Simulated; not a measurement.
A nudged elastic band was laid between two geometries of CH$_{7}$BO$_{2}$ (11 atoms, charge 0, multiplicity 1).

Computed with RKS PBE/def2-mTZVP.

| Property | Result |
| --- | --- |
| movable images | 7 |
| climbing image | yes |
| spring | 5.0 eV/Å² |
| optimiser | quadratic models (default) |
| start path | through a guess of the saddle point |
| force threshold | 0.05 eV/Å |
| iteration limit | 60 |
| end points | relaxed |

Initial state:

```xyz
11
Properties=species:S:1:pos:R:3
B 0.042 -0.036 0.463
O -0.842 -0.965 1.051
H -1.716 -0.949 0.623
H 1.206 -0.219 0.752
H -0.226 0.441 -0.619
O -0.277 1.458 1.524
C 0.843 2.365 1.673
H 1.743 1.827 2.005
H 1.023 2.794 0.681
H 0.584 3.165 2.379
H -0.440 1.002 2.376
```

Final state:

```xyz
11
Properties=species:S:1:pos:R:3
B 0.232 0.556 0.263
O -1.087 -0.379 1.839
H -1.104 -1.293 1.495
H 1.169 -0.136 0.587
H -0.524 0.228 -0.620
O 0.182 1.876 0.620
C 1.079 2.397 1.604
H 1.931 1.719 1.774
H 1.450 3.373 1.259
H 0.542 2.540 2.555
H -1.930 0.004 1.531
```

Q: What changes between the two ends?

A: Bonds broken: B1–O2, O6–H11. Bonds formed: O2–H11. CH7BO2 becomes CH5BO + H2O.

Q: What energy profile does the band end with?

A: It converged. The highest image is number 4 of 0 to 8, 12.1 kcal/mol above the first end and 11.5 kcal/mol above the last; the last end lies 0.6 kcal/mol above the first. A vibrational analysis at the climbing image gives one clearly imaginary mode, 1163i cm⁻¹: a first-order saddle point. The orbitals stay closed-shell, which can raise the energy where a bond breaks towards radicals; this wasn't checked here.

```json
{"image": "0", "path coordinate (Å)": "0.00", "energy (kcal/mol)": "0.0", "B1–O2 (Å)": "1.41", "O6–H11 (Å)": "0.98", "O2–H11 (Å)": "2.41"}
{"image": "1", "path coordinate (Å)": "0.48", "energy (kcal/mol)": "0.1", "B1–O2 (Å)": "1.42", "O6–H11 (Å)": "0.98", "O2–H11 (Å)": "2.29"}
{"image": "2", "path coordinate (Å)": "0.96", "energy (kcal/mol)": "0.4", "B1–O2 (Å)": "1.42", "O6–H11 (Å)": "0.98", "O2–H11 (Å)": "2.19"}
{"image": "3", "path coordinate (Å)": "1.43", "energy (kcal/mol)": "2.8", "B1–O2 (Å)": "1.46", "O6–H11 (Å)": "1.00", "O2–H11 (Å)": "1.79"}
{"image": "4", "path coordinate (Å)": "1.91", "energy (kcal/mol)": "12.1", "B1–O2 (Å)": "1.59", "O6–H11 (Å)": "1.26", "O2–H11 (Å)": "1.23"}
{"image": "5", "path coordinate (Å)": "2.60", "energy (kcal/mol)": "2.5", "B1–O2 (Å)": "1.91", "O6–H11 (Å)": "2.02", "O2–H11 (Å)": "0.99"}
{"image": "6", "path coordinate (Å)": "3.29", "energy (kcal/mol)": "1.0", "B1–O2 (Å)": "2.20", "O6–H11 (Å)": "2.54", "O2–H11 (Å)": "0.98"}
{"image": "7", "path coordinate (Å)": "3.98", "energy (kcal/mol)": "0.8", "B1–O2 (Å)": "2.26", "O6–H11 (Å)": "2.74", "O2–H11 (Å)": "0.98"}
{"image": "8", "path coordinate (Å)": "4.67", "energy (kcal/mol)": "0.6", "B1–O2 (Å)": "2.26", "O6–H11 (Å)": "2.97", "O2–H11 (Å)": "0.98"}
```

Q: What is the geometry of the highest image?

A: 
```xyz
11
Properties=species:S:1:pos:R:3:forces:R:3
B 0.177 0.205 0.385 -0.02 -0.02 0.00
O -0.760 -0.522 1.443 0.03 -0.02 0.00
H -1.588 -0.822 1.022 0.00 0.02 -0.01
H 1.334 -0.081 0.578 0.00 0.00 0.01
H -0.267 0.108 -0.735 0.00 0.00 0.00
O -0.205 1.574 1.035 0.03 0.01 0.01
C 0.822 2.290 1.745 -0.03 -0.01 0.00
H 1.335 1.640 2.472 0.01 0.00 0.00
H 1.560 2.668 1.025 0.00 0.01 0.00
H 0.355 3.138 2.265 0.00 0.00 0.00
H -0.821 0.685 1.673 -0.02 0.02 0.01
```

Q: What are the harmonic wavenumbers there?

A: 1163i, 121, 163, 321, 575, 621, 723, 764, 787, 889, 1040, 1062, 1131, 1144, 1172, 1190, 1437, 1445, 1465, 1472, 1847, 2475, 2543, 2958, 3032, 3056, 3703 cm⁻¹.

The band took 18 iterations and about 7 core-minutes.

The run took 3.7 min on 2 threads of AMD EPYC 7R43 64-Core Processor (Zen 3), on a shared host, peak memory 0.2 GiB.
